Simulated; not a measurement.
Values are calculated unless marked as measured or tabulated.
Ionisation ladder of silicon, from Si I to Si VII. Each ion is in the ground configuration listed by NIST, and IE = E(next ion) - E(this ion). Level of theory: non-relativistic Kohn-Sham, LDA (Slater exchange, Perdew-Wang correlation), spin-polarised, spherical densities, point nucleus; open shells are filled with parallel spins first (a radial shooting solver on a logarithmic mesh with Libxc functionals).

| species | configuration | E (hartree) | IE, Delta-SCF (eV) | -e(HOMO) (eV) | HOMO | <r> HOMO (bohr) | IE, NIST (eV) | kind | error (eV) |
|---|---|---|---|---|---|---|---|---|---|
| Si I | [Ne] 3s2 3p2 | -288.21781 | 8.269 | 4.624 | 3p up | 2.74 | 8.152 | exp. | +0.117 |
| Si II | [Ne] 3s2 3p1 | -287.91394 | 16.340 | 12.133 | 3p up | 2.43 | 16.346 | exp. | -0.006 |
| Si III | [Ne] 3s2 | -287.31346 | 33.524 | 28.599 | 3s | 1.95 | 33.493 | exp. | +0.031 |
| Si IV | [Ne] 3s1 | -286.08149 | 45.540 | 40.423 | 3s up | 1.84 | 45.142 | exp. | +0.398 |
| Si V | [Ne] | -284.40792 | 167.13 | 148.55 | 2p | 0.532 | 166.77 | exp. | +0.4 |
| Si VI | [He] 2s2 2p5 | -278.26587 | 205.74 | 186.10 | 2p down | 0.509 | 205.28 | semi-emp. | +0.5 |
| Si VII | [He] 2s2 2p4 | -270.70515 | 245.92 | 225.65 | 2p down | 0.490 | 246.57 | semi-emp. | -0.6 |

Reference values: NIST Atomic Spectra Database (exp. = measured, semi-emp. = semi-empirical, theory = theoretical value adopted there). The ionisation energy per charge of the ion left behind rises most, in proportion, at Si V ([Ne]), from 11.385 to 33.427 eV. Against the entries that are not theoretical the mean signed error is +0.4 % and the largest +1.4 %. Open shells are spherical and high-spin; term and fine-structure splittings are not resolved.

Timing: 8 timed runs behind this took 0.05 to 3.1 s of wall time each (median 0.08 s), on one thread (processor not recorded).
